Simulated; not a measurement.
Reactions of `C[CH2][Ga]([F])[F]`.

Program: an electronic-structure code. Geometries: PBE0-D4/def2-TZVP. ΔE: electronic, gas phase. CBS: MP2 limit from def2 TZ/QZ plus the TZ coupled-cluster correction, frozen cores. This one scheme is used for every species. DFT in def2-TZVPP. Elements past krypton have def2 core potentials. For Cd, Ga, Ge, Se outer-core shells are correlated without core-valence functions, which leaves a few kJ/mol of doubt a bond. Scalar relativity is left out up to krypton. One conformer a species, not always the lowest.

| reaction | B97M-V (kJ/mol) |
| --- | --- |
| `C[CH2][Ga]([F])[F]` + `CC(C)C` → `CC(C)(C)[CH2][Ga]([F])[F]` + CH₄ | -27 |
| `C[CH2][Ga]([F])[F]` + `C[SeH]` → `C[Se][Ga]([F])[F]` + ethane | -106 |
| `C[CH2][Ga]([F])[F]` + `OCF` → `CCOCF` + `[F][GaH][F]` | 47 |
| `C[CH2][Ga]([F])[F]` + silanol → `[F][Ga]([F])[O][SiH3]` + ethane | -64 |
| `C[CH2][Ga]([F])[F]` + `Cl[SiH2][SeH]` → `C[Se][SiH2]Cl` + `[CH3][Ga]([F])[F]` | -15 |
| `C[CH2][Ga]([F])[F]` + `C#CO[SiH3]` → `C#[C][Ga]([F])[F]` + `CCO[SiH3]` | -44 |
| `C[CH2][Ga]([F])[F]` + NH₃ → `[NH2][Ga]([F])[F]` + ethane | -39 |
| `C[CH2][Ga]([F])[F]` + `[OH][Cd][F]` → `C[O][Cd][F]` + `[CH3][Ga]([F])[F]` | 45 |
| `C[CH2][Ga]([F])[F]` + `[F][GeH]` → `C[CH2][Ge][F]` + `[F][GaH][F]` | -8 |

Q: Give the CCSD(T)/CBS values in the same order. (An estimate is asked.)

A: The calculation gave: -28, -100, 66, -56, -15, -47, -37, 55, -5 kJ/mol.

Largest T1 diagnostic: 0.018, for `C[O][Cd][F]`.

Wall-clock times of runs on species here (3 to 19 atoms): PBE0-D4/def2-TZVPP single point (24 runs), 0.25 to 7 s each on 2 to 4 threads, plus one NVIDIA H100 GPU for one of the runs; PBE0-D4/def2-TZVP vibrational analysis (23 runs), 1.7 s to 3 min each on 2 to 4 threads. They ran on various AMD EPYC, Arm Neoverse and Intel Xeon processors (where recorded). Some hosts and some GPUs were shared, so the times are rough. The program was a development build.
